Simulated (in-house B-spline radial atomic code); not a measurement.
What moves the levels of At VII (At6+) ([Xe] 4f14 5d10 6s1)? Level of theory: Dirac-Hartree-Fock, average of configuration, Fermi nucleus of rms radius 5.53912 fm; calculated with an all-electron radial atomic-structure program (B-spline basis).

Baseline run (computed): total energy -22901.9992 hartree, 1s1/2 at -3544.687 hartree, 6s1/2 at -85.465 eV with <r> = 1.761 bohr.

Scaling the speed of light c (a factor of 100 is close to the non-relativistic limit):

```
c/c0  ΔE (hartree)  6s1/2 level (eV)  6s1/2 <r> (bohr)
 0.9       -513.19          -88.4246             1.708
0.98        -85.45          -85.9484             1.752
1.02        78.787          -85.0216             1.769
 1.2        580.47          -82.2723             1.823
 100        1643.2          -76.8436             1.945
```

Changing the nucleus:

```csv
nucleus,ΔE (eV)
Gaussian nucleus of rms radius 5.53912 fm,-1.9
uniform spherical nucleus of rms radius 5.53912 fm,0.434
Gaussian nucleus of rms radius 0.01 fm,-220
Fermi nucleus of rms radius 5.4283 fm,-6.79
Fermi nucleus of rms radius 5.6499 fm,6.86
```

A larger nucleus binds the electrons less, roughly as the density at the nucleus times the change of the nuclear <r²>. At equal rms radius the shape enters only through higher moments. A radius of 0.01 fm is nearly a point.

Q: The nuclear charge is raised by 0.1. What does the Hellmann-Feynman theorem predict for the energy, and what is found?

A: dE/dZ ≈ -Σ<1/r>, which is -682.837 at the start and -684.145 at the end; their mean times 0.1 is -68.349 hartree, and the two runs differ by -68.341 hartree.

Timing: 12 timed runs behind this took 0.59 to 2.2 s of wall time each (median 1.2 s), on one thread (processor not recorded).
